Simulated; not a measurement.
Consider the ligand exchange at the Si–O bond: `O[Si]O[SiH3]` + `[SiH3]C[SeH]` → `[SiH3]C[Se][SiH3]` + `O[Si]O`.

Isolated molecules relaxed with PBE0-D4/def2-TZVP; ΔE leaves out vibrations. CCSD(T)/CBS is the MP2 limit (def2-TZVPP, def2-QZVPP) plus CCSD(T) − MP2 in def2-TZVPP, frozen cores. This one scheme is used for every species. Functionals use def2-TZVPP. B3LYP here is the variant with VWN-RPA as its local correlation; programs differ in this. For Se outer-core shells are correlated without core-valence functions, which leaves a few kJ/mol of doubt a bond. Scalar relativity is left out up to krypton. Each species was taken in one conformer, which may not be the lowest.

`O[Si]O[SiH3]`:

Z-matrix (Å, degrees):
```
Si
O 1 1.646
H 1 1.484 2 108.8
H 1 1.484 2 108.8 3 119.4
H 1 1.486 2 110.6 3 -120.3
Si 2 1.656 1 142.0 3 119.9
O 6 1.643 2 101.2 1 -179.6
H 7 0.963 6 118.3 2 0.0
```

`[SiH3]C[SeH]`:

Z-matrix (Å, degrees):
```
Si
C 1 1.874
H 1 1.490 2 110.5
H 1 1.484 2 109.8 3 120.7
H 1 1.487 2 109.2 3 -119.4
Se 2 1.957 1 111.3 3 177.7
H 2 1.090 1 112.8 3 54.0
H 2 1.092 1 110.1 3 -66.6
H 6 1.470 2 95.5 1 -48.6
```

`[SiH3]C[Se][SiH3]`:

Cartesian coordinates in Å:
```
Si -0.441 -1.178 -1.417
C -0.938 -0.767 0.344
Se -1.124 1.183 0.581
Si 1.049 1.650 1.038
H -0.304 -2.653 -1.585
H -1.484 -0.679 -2.348
H 0.860 -0.537 -1.737
H -0.236 -1.149 1.087
H -1.920 -1.179 0.582
H 1.079 3.091 1.389
H 1.514 0.825 2.185
H 1.946 1.393 -0.118
```

`O[Si]O`:

Z-matrix (Å, degrees):
```
O
Si 1 1.642
H 1 0.964 2 117.5
O 2 1.663 1 99.4 3 0.0
H 4 0.960 2 116.1 1 180.0
```

```csv
level,ΔE (kcal/mol),difference from CCSD(T)/CBS
PBE-D4,5.7,-3.2
r2SCAN-D4,8.5,-0.4
PBE0-D4,6.7,-2.2
B3LYP-D4,9.9,1.0
ωB97X-V,9.6,0.7
ωB97M-V,9.5,0.6
B2PLYP,10.8,1.9
PBE,6.5,-2.4
r2SCAN,8.7,-0.2
PBE0,7.4,-1.5
B3LYP,11.1,2.2
HF/def2-TZVPP,14.8,5.9
MP2/def2-TZVPP,9.4,0.5
SCS-MP2/def2-TZVPP,11.1,2.2
CCSD/def2-TZVPP,10.9,2.0
CCSD(T)/def2-TZVPP,10.1,1.2
HF/def2-QZVPP,15.3,6.4
MP2/def2-QZVPP,8.9,0.0
SCS-MP2/def2-QZVPP,10.6,1.7
HF/CBS(def2),15.4,6.5
MP2/CBS(def2),8.2,-0.7
CCSD/CBS(def2),9.7,0.8
CCSD(T)/CBS,8.9,0
```

Largest T1 diagnostic among the species: 0.015.

From PBE to PBE0 (25 % exact exchange), in def2-TZVPP and without D4, ΔE moves by +0.9 kcal/mol. The D4 term adds −1.2 kcal/mol with B3LYP and −0.7 kcal/mol with PBE0; it sums over pairs of atoms, weighted by their polarisabilities, and B3LYP, whose exchange is more repulsive, gets the larger term. In def2-TZVPP, CCSD(T) changes the Hartree–Fock value by −4.7 kcal/mol (the triples alone add −0.8 kcal/mol) and MP2 changes it by −5.4 kcal/mol.

CCSD(T)/CBS has its own doubt, a few kJ/mol and more with outer-core shells, so smaller differences from it don't rank the levels.

Wall-clock times of runs on species here (5 to 12 atoms): PBE-D4/def2-TZVPP single point (4 runs), 0.65 to 3.3 s each on 2 to 4 threads; r2SCAN-D4/def2-TZVPP single point (4 runs), 1.2 to 7 s each on 2 to 4 threads; B97M-V/def2-TZVPP single point (3 runs), 1.8 to 14 s each on 2 threads; MP2/def2-QZVPP single point (2 runs), 27 to 32 s each on 2 to 4 threads; CCSD(T)/def2-TZVPP single point (4 runs), 3 s to 3.4 min each on 2 to 4 threads, plus one NVIDIA H100 GPU for one of the runs; PBE0-D4/def2-TZVP vibrational analysis (3 runs), 16 s to 2.4 min each on 2 threads. They ran on various AMD EPYC and Arm Neoverse processors (where recorded). Some hosts and some GPUs were shared, and the program was a development build.
